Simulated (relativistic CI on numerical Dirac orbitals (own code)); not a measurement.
Calculated levels, Fm³¹⁺

Method of calculation: Dirac-Coulomb-Breit CI, separate exchange-only KLI orbitals for each configuration, model QED (radiative potential, 1s self-energy scaled to tabulated hydrogen-like ionisation energies), unscaled Slater integrals (own radial code, finite nucleus).

Configurations in the expansion (outside the closed core [Kr] 4d10 4f14): 5s²5p⁶5d, 5s²5p⁶5f, 5s²5p⁵5d², 5s²5p⁶5g, 5s²5p⁶6s, 5s5p⁶5d², 5s²5p⁵5d5f, 5s²5p⁶6p, 5s²5p⁵5d5g, 5s5p⁶5d5f, 5s²5p⁶6d, 5s²5p⁵5d6s, 5p⁶5d³, 5p⁵5d⁴, 5p⁵5d³5f. Double excitations out of closed p, d and f shells are left out; levels of such configurations are missing from the list, as are those of other unlisted configurations, and high levels can miss mixing partners. These lack a partner that the ground configuration has and come out too high: 5s²5p⁵5d5g, 5s²5p⁵5d6s.

The lowest level is 5s²5p⁶5d ²D3/2, with 100 % of that term; Hund's rules for 5s²5p⁶5d give ²D with J = 3/2, in agreement.

| No. | Configuration | Term | J | E (eV) | % | Next component (%) | Landé g | jj configuration (%) |
| --- | --- | --- | --- | --- | --- | --- | --- | --- |
| 1 | 5s²5p⁶5d | ²D | 3/2 | 0.000 | 100 |  | 0.796 | 5d3/2 (100) |
| 2 | 5s²5p⁶5d | ²D | 5/2 | 20.050 | 100 |  | 1.198 | 5d5/2 (100) |
| 3 | 5s²5p⁵5d² | ⁴D° | 3/2 | 123.565 | 41 | 25 ⁴F° | 0.979 | 5p3/2^3 5d3/2^2 (98) |
| 4 | 5s²5p⁵5d² | ⁴D° | 1/2 | 124.194 | 84 | 14 ²P° | 0.133 | 5p3/2^3 5d3/2^2 (92) |
| 5 | 5s²5p⁵5d² | ⁴F° | 5/2 | 126.158 | 35 | 23 ²D° | 1.019 | 5p3/2^3 5d3/2^2 (96) |
| 6 | 5s²5p⁵5d² | ²G° | 7/2 | 127.341 | 33 | 30 ⁴G° | 1.025 | 5p3/2^3 5d3/2^2 (99) |
| 7 | 5s²5p⁵5d² | ²P° | 3/2 | 132.777 | 29 | 24 ⁴P° | 1.343 | 5p3/2^3 5d3/2^2 (96) |
| 8 | 5s²5p⁵5d² | ⁴D° | 5/2 | 141.570 | 47 | 24 ⁴P° | 1.303 | 5p3/2^3 5d3/2 5d5/2 (99) |
| 9 | 5s²5p⁵5d² | ⁴G° | 9/2 | 143.857 | 70 | 17 ²G° | 1.177 | 5p3/2^3 5d3/2 5d5/2 (99) |
| 10 | 5s²5p⁵5d² | ⁴F° | 7/2 | 144.254 | 39 | 38 ⁴D° | 1.269 | 5p3/2^3 5d3/2 5d5/2 (96) |
| 11 | 5s²5p⁵5d² | ⁴D° | 3/2 | 145.792 | 44 | 35 ²D° | 1.092 | 5p3/2^3 5d3/2 5d5/2 (95) |
| 12 | 5s²5p⁵5d² | ⁴P° | 5/2 | 146.043 | 37 | 37 ²F° | 1.201 | 5p3/2^3 5d3/2 5d5/2 (98) |
| 13 | 5s²5p⁵5d² | ²H° | 11/2 | 146.896 | 66 | 34 ⁴G° | 1.149 | 5p3/2^3 5d3/2 5d5/2 (97) |
| 14 | 5s²5p⁵5d² | ²G° | 7/2 | 147.617 | 45 | 31 ²F° | 1.067 | 5p3/2^3 5d3/2 5d5/2 (99) |
| 15 | 5s²5p⁵5d² | ²S° | 1/2 | 149.017 | 32 | 31 ⁴P° | 1.635 | 5p3/2^3 5d3/2 5d5/2 (99) |
| 16 | 5s²5p⁵5d² | ²F° | 7/2 | 150.758 | 34 | 29 ⁴D° | 1.154 | 5p3/2^3 5d3/2 5d5/2 (97) |
| 17 | 5s²5p⁵5d² | ⁴D° | 5/2 | 151.196 | 44 | 41 ²D° | 1.234 | 5p3/2^3 5d3/2 5d5/2 (98) |
| 18 | 5s²5p⁵5d² | ⁴S° | 3/2 | 152.043 | 33 | 31 ²D° | 1.425 | 5p3/2^3 5d3/2 5d5/2 (97) |
| 19 | 5s²5p⁵5d² | ²G° | 9/2 | 152.747 | 61 | 19 ²H° | 1.111 | 5p3/2^3 5d3/2 5d5/2 (98) |
| 20 | 5s²5p⁵5d² | ²F° | 5/2 | 158.282 | 66 | 21 5s²5p⁶5f ²F° | 0.870 | 5p3/2^3 5d3/2 5d5/2 (72) |
| 21 | 5s²5p⁵5d² | ²D° | 3/2 | 162.147 | 41 | 28 ⁴F° | 0.862 | 5p3/2^3 5d3/2 5d5/2 (94) |
| 22 | 5s²5p⁵5d² | ⁴G° | 11/2 | 163.925 | 66 | 34 ²H° | 1.209 | 5p3/2^3 5d5/2^2 (97) |
| 23 | 5s²5p⁵5d² | ²D° | 5/2 | 165.786 | 53 | 19 ²F° | 1.212 | 5p3/2^3 5d5/2^2 (99) |
| 24 | 5s²5p⁵5d² | ²F° | 7/2 | 166.439 | 46 | 36 ⁴D° | 1.225 | 5p3/2^3 5d5/2^2 (90) |
| 25 | 5s²5p⁵5d² | ²P° | 1/2 | 166.815 | 75 | 16 ⁴D° | 0.730 | 5p3/2^3 5d3/2 5d5/2 (75) |
| 26 | 5s²5p⁵5d² | ⁴F° | 9/2 | 167.469 | 45 | 45 ²G° | 1.191 | 5p3/2^3 5d5/2^2 (98) |
| 27 | 5s²5p⁵5d² | ²P° | 1/2 | 170.652 | 56 | 30 ²S° | 1.075 | 5p3/2^3 5d5/2^2 (83) |
| 28 | 5s²5p⁵5d² | ²F° | 7/2 | 174.701 | 41 | 27 ⁴D° | 1.175 | 5p3/2^3 5d5/2^2 (84) |
| 29 | 5s²5p⁵5d² | ²P° | 3/2 | 177.123 | 59 | 22 ²D° | 1.277 | 5p3/2^3 5d5/2^2 (99) |
| 30 | 5s²5p⁵5d² | ²P° | 3/2 | 185.073 | 50 | 16 ²D° | 1.316 | 5p3/2^3 5d5/2^2 (92) |
| 31 | 5s²5p⁵5d² | ²D° | 5/2 | 185.656 | 50 | 12 5s²5p⁶5f ²F° | 1.131 | 5p3/2^3 5d5/2^2 (68) |
| 32 | 5s²5p⁶5f | ²F° | 5/2 | 190.351 | 65 | 17 5s²5p⁵5d² ²F° | 0.899 | 5f5/2 (65) |
| 33 | 5s²5p⁶5f | ²F° | 7/2 | 192.452 | 75 | 11 5s²5p⁵5d² ²G° | 1.126 | 5f7/2 (75) |
| 34 | 5s²5p⁶6s | ²S | 1/2 | 215.746 | 100 |  | 2.000 | 6s (100) |
| 35 | 5s²5p⁵5d² | ⁴G° | 5/2 | 243.975 | 47 | 41 ²F° | 0.755 | 5p1/2 5p3/2^4 5d3/2^2 (97) |
| 36 | 5s²5p⁶6p | ²P° | 1/2 | 254.217 | 63 | 20 5s²5p⁵5d² ²P° | 0.656 | 6p1/2 (63) |
| 37 | 5s²5p⁶6p | ²P° | 1/2 | 257.397 | 37 | 34 5s²5p⁵5d² ²P° | 0.644 | 5p1/2 5p3/2^4 5d3/2^2 (60) |
| 38 | 5s²5p⁵5d² | ²D° | 3/2 | 259.946 | 59 | 27 ⁴F° | 0.750 | 5p1/2 5p3/2^4 5d3/2^2 (87) |
| 39 | 5s²5p⁵5d² | ⁴G° | 7/2 | 260.876 | 48 | 23 ²G° | 1.018 | 5p1/2 5p3/2^4 5d3/2 5d5/2 (100) |
| 40 | 5s²5p⁵5d² | ²D° | 5/2 | 261.599 | 27 | 20 ⁴F° | 1.063 | 5p1/2 5p3/2^4 5d3/2 5d5/2 (99) |
| 41 | 5s²5p⁵5d² | ⁴D° | 3/2 | 263.071 | 40 | 27 ²D° | 1.196 | 5p1/2 5p3/2^4 5d3/2 5d5/2 (90) |
| 42 | 5s²5p⁵5d² | ⁴P° | 1/2 | 263.331 | 47 | 27 ⁴D° | 1.769 | 5p1/2 5p3/2^4 5d3/2 5d5/2 (100) |
| 43 | 5s²5p⁵5d² | ²H° | 9/2 | 264.811 | 50 | 34 ²G° | 1.027 | 5p1/2 5p3/2^4 5d3/2 5d5/2 (99) |
| 44 | 5s²5p⁵5d² | ²D° | 5/2 | 275.905 | 43 | 21 ⁴D° | 1.148 | 5p1/2 5p3/2^4 5d3/2 5d5/2 (97) |
| 45 | 5s²5p⁵5d² | ²F° | 7/2 | 276.835 | 53 | 25 ⁴D° | 1.178 | 5p1/2 5p3/2^4 5d3/2 5d5/2 (86) |
| 46 | 5s²5p⁵5d² | ²P° | 3/2 | 277.897 | 48 | 18 ⁴D° | 1.310 | 5p1/2 5p3/2^4 5d3/2 5d5/2 (97) |
| 47 | 5s²5p⁵5d² | ²F° | 7/2 | 282.219 | 35 | 25 ⁴D° | 1.166 | 5p1/2 5p3/2^4 5d5/2^2 (89) |
| 48 | 5s²5p⁵5d² | ²G° | 9/2 | 284.224 | 42 | 20 ²H° | 1.117 | 5p1/2 5p3/2^4 5d5/2^2 (99) |
| 49 | 5s²5p⁵5d² | ²P° | 3/2 | 284.457 | 31 | 26 ²D° | 1.354 | 5p1/2 5p3/2^4 5d5/2^2 (99) |
| 50 | 5s²5p⁵5d² | ²F° | 5/2 | 285.892 | 38 | 33 ²D° | 1.102 | 5p1/2 5p3/2^4 5d5/2^2 (100) |
| 51 | 5s²5p⁵5d² | ²P° | 1/2 | 291.969 | 78 | 16 ⁴D° | 0.664 | 5p1/2 5p3/2^4 5d5/2^2 (98) |
| 52 | 5s²5p⁵5d5f | ⁴G | 5/2 | 297.381 | 89 | 9 ²F | 0.607 | 5p3/2^3 5d3/2 5f5/2 (98) |
| 53 | 5s²5p⁵5d5f | ⁴G | 7/2 | 302.104 | 54 | 26 ⁴H | 0.909 | 5p3/2^3 5d3/2 5f5/2 (84) |
| 54 | 5s²5p⁵5d5f | ⁴F | 3/2 | 302.246 | 50 | 21 ²D | 0.628 | 5p3/2^3 5d3/2 5f5/2 (82) |
| 55 | 5s²5p⁵5d5f | ²I | 11/2 | 303.387 | 44 | 35 ⁴I | 0.974 | 5p3/2^3 5d3/2 5f5/2 (99) |
| 56 | 5s²5p⁵5d5f | ⁴F | 5/2 | 304.436 | 32 | 26 ²D | 1.027 | 5p3/2^3 5d3/2 5f5/2 (75) |
| 57 | 5s²5p⁶6p | ²P° | 3/2 | 304.610 | 99 | 1 5s²5p⁵5d6s ²P° | 1.331 | 6p3/2 (99) |
| 58 | 5s²5p⁵5d5f | ⁴D | 1/2 | 305.311 | 66 | 27 ²P | 0.328 | 5p3/2^3 5d3/2 5f5/2 (95) |
| 59 | 5s²5p⁵5d5f | ⁴H | 9/2 | 305.433 | 35 | 24 ²H | 0.932 | 5p3/2^3 5d3/2 5f5/2 (98) |
| 60 | 5s²5p⁵5d5f | ⁴F | 3/2 | 307.245 | 42 | 36 ⁴D | 0.828 | 5p3/2^3 5d3/2 5f5/2 (79) |
| 61 | 5s²5p⁵5d5f | ⁴G | 7/2 | 308.018 | 27 | 24 ²F | 1.048 | 5p3/2^3 5d3/2 5f5/2 (91) |
| 62 | 5s²5p⁵5d5f | ⁴F | 5/2 | 308.361 | 42 | 18 ⁴D | 1.033 | 5p3/2^3 5d3/2 5f5/2 (75) |
| 63 | 5s²5p⁵5d5f | ²F | 7/2 | 309.023 | 26 | 22 ²G | 1.136 | 5p3/2^3 5d3/2 5f7/2 (86) |
| 64 | 5s²5p⁵5d5f | ⁴P | 1/2 | 309.059 | 50 | 19 ²S | 2.073 | 5p3/2^3 5d3/2 5f5/2 (65) |
| 65 | 5s²5p⁵5d5f | ⁴G | 9/2 | 310.557 | 48 | 27 ⁴F | 1.168 | 5p3/2^3 5d3/2 5f7/2 (82) |
| 66 | 5s²5p⁵5d5f | ⁴I | 13/2 | 311.139 | 64 | 28 ²I | 1.107 | 5p3/2^3 5d3/2 5f7/2 (80) |
| 67 | 5s²5p⁵5d5f | ²H | 11/2 | 311.260 | 41 | 33 ⁴G | 1.145 | 5p3/2^3 5d3/2 5f7/2 (92) |
| 68 | 5s²5p⁵5d5f | ²G | 7/2 | 312.640 | 27 | 27 ⁴D | 1.149 | 5p3/2^3 5d3/2 5f7/2 (80) |
| 69 | 5s²5p⁵5d5f | ²H | 9/2 | 313.061 | 35 | 21 ⁴G | 1.040 | 5p3/2^3 5d3/2 5f7/2 (80) |
| 70 | 5s²5p⁵5d5f | ²F | 5/2 | 313.226 | 37 | 22 ²D | 1.099 | 5p3/2^3 5d3/2 5f7/2 (72) |

Energies count from the lowest computed level; ° marks odd parity. Filled j subshells are mostly left out of the jj labels.

The mean weight of the leading LS term, summed over parents, in these 70 levels is 51 %, and that of the leading jj configuration (from the same eigenvectors) 90 %, so jj coupling describes them better and the LS labels are nominal.

At this charge energies of transitions that change n are usually good to better than 1 %, and those within a shell (Δn = 0) to a few per cent.

LS names give the leading component of a level, which can be under half, so a name can repeat, a term be missing and a line seem to break the LS rules.

Timing: the calculation behind this needed 3.3 s on one thread of Arm Neoverse N1. The host was shared with other jobs.
